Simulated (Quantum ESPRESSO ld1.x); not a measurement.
Results of a calculation; reference values are marked as such.
Species: Fr42+. Configuration: [Kr] 4d9 (the NIST ground configuration). Level of theory: non-relativistic Kohn-Sham, LDA (Slater exchange, VWN5 correlation), spin-unpolarised, spherical densities, point nucleus; relativity is left out, which matters for an element this heavy (ld1.x of Quantum ESPRESSO 7.5). Some entries of the table are withheld. Estimate them.

| orbital | occ. | eigenvalue (Ry) | <r^2> (bohr^2) | r(max) (bohr) |
|---|---|---|---|---|
| 1s | 2 | -6701.7107 | 0.0004043 | 0.012 |
| 2s | 2 | -1259.1656 | 0.006237 | 0.063 |
| 2p | 6 | -1220.4373 | 0.004586 | 0.049 |
| 3s | 2 | -408.9140 | 0.03720 | 0.169 |
| 3p | 6 | -390.6099 | 0.03398 | 0.159 |
| 3d | 10 | -356.5534 | (1) | 0.124 |
| 4s | 2 | -182.3854 | 0.1475 | 0.356 |
| 4p | 6 | -174.0870 | 0.1455 | 0.350 |
| 4d | 9 | -159.0809 | 0.1378 | (2) |
| 5s | 0 | -102.7296 | (3) | 0.638 |
| 5p | 0 | -98.7343 | (4) | 0.643 |

Answer. 
(1) 3d <r^2> (bohr^2): 0.02582
(2) 4d r(max) (bohr): 0.334
(3) 5s <r^2> (bohr^2): 0.4349
(4) 5p <r^2> (bohr^2): 0.4414

Timing: the calculation behind this took 0.97 s (wall time) on one thread (processor not recorded).
